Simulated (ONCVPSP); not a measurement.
# gold (Au): ONCV pseudisation with PBE, scalar-relativistic reference atom.

* Element: gold
* Generator: ONCVPSP 4.0.1
* Type: optimised norm-conserving Vanderbilt (ONCV)
* Functional: PBE
* Relativity: scalar-relativistic
* Frozen core: [Kr] 4d10 4f14
* Valence charge: 19
* Reference configuration: 5s2 5p6 5d10 (charge +1)
* Partial waves: 5s: rc 0.90 bohr, ncon 4, nbas 8, qcut 9 1/bohr, 2 projectors, debl 2.2 Ha; 5p: rc 1.55 bohr, ncon 4, nbas 8, qcut 8.6 1/bohr, 3 projectors, debl 2 Ha; 5d: rc 1.55 bohr, ncon 5, nbas 10, qcut 7.1 1/bohr, 1 projector
* Local potential: polynomial inside 0.70 bohr (lpopt 3, dvloc0 -1 Ha)
* Core correction: Teter function fitted to the true core (icmod 2), fcfact 0.65

All-electron outer shells of the reference configuration (PBE, scalar-relativistic, ld1.x):

| shell | level (eV) | outermost node (bohr) | outermost maximum (bohr) |
| --- | --- | --- | --- |
| 4f | -89.58 | – | 0.37 |
| 5p | -68.34 | 0.52 | 0.96 |
| 5d | -15.33 | 0.56 | 1.21 |

Question: Does the generator finish with these settings?

Answer: No. ONCVPSP 4.0.1 stopped with "ERROR pspot: first pseudo wave function has node, program will stop": the optimised pseudo-wave of the first projector has a node, so the radial equation cannot be inverted for a potential. It happened in the s channel.

The ONCVPSP run behind this lasted 0.25 s of wall time on one thread (processor not recorded).
